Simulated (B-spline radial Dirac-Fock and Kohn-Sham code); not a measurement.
Photoelectron lines of Bi²⁺ at 5730 eV

System: bismuth as Bi²⁺, [Xe] 4f14 5d10 6s2 6p1.

Model: Dirac-Hartree-Slater photoionisation with all multipoles and Dirac-Fock thresholds. Program: an atomic code on a B-spline grid. The asymmetry parameter β is from the dipole term alone. Kinetic energies are from the vacuum level. Open shells are spread statistically over j, without multiplet splitting.

```
subshell  electrons  binding (eV)  kinetic (eV)  σ (kb)     β
      3s          2        4034.1        1695.9    11.5  1.87
   3p1/2          2        3729.0        2001.0    16.9  1.51
   3p3/2          4        3210.3        2519.7    35.3  1.58
   3d3/2          4        2716.3        3013.7    35.4  1.26
   3d5/2          6        2608.2        3121.8       ?     ?
      4s          2         973.0        4757.0    3.58  1.90
   4p1/2          2         840.0        4890.0    4.50  1.68
   4p3/2          4         711.3        5018.7    8.61  1.75
   4d3/2          4         495.1        5234.9    6.54  1.39
   4d5/2          6         471.1        5258.9    8.72  1.29
   4f5/2          6         188.2        5541.8    1.43  0.92
   4f7/2          8         182.9        5547.1    1.75  0.89
      5s          2         194.9        5535.1   0.818  1.90
   5p1/2          2         147.0        5583.0   0.910  1.70
   5p3/2          4         122.5        5607.5    1.66  1.77
   5d3/2          4         53.00        5677.0   0.864  1.40
   5d5/2          6         50.01        5680.0    1.13  1.29
      6s          2         33.65        5696.3   0.125  1.90
   6p1/2       0.33         24.83        5705.2  0.0178  1.70
   6p3/2       0.67         22.22        5707.8  0.0305  1.77
```

Problem. What are σ and β for 3d5/2?

Solution. σ = 47.5 kb, the largest of all subshells and 25 % of the total, and β = 1.23.

Run: 6.1 s of CPU time on 1 thread of Neoverse-V1 (shared host), peak memory 0.50 GiB.

Values without a named source are computed, but for edge energies of neutral atoms, which are taken from tables.
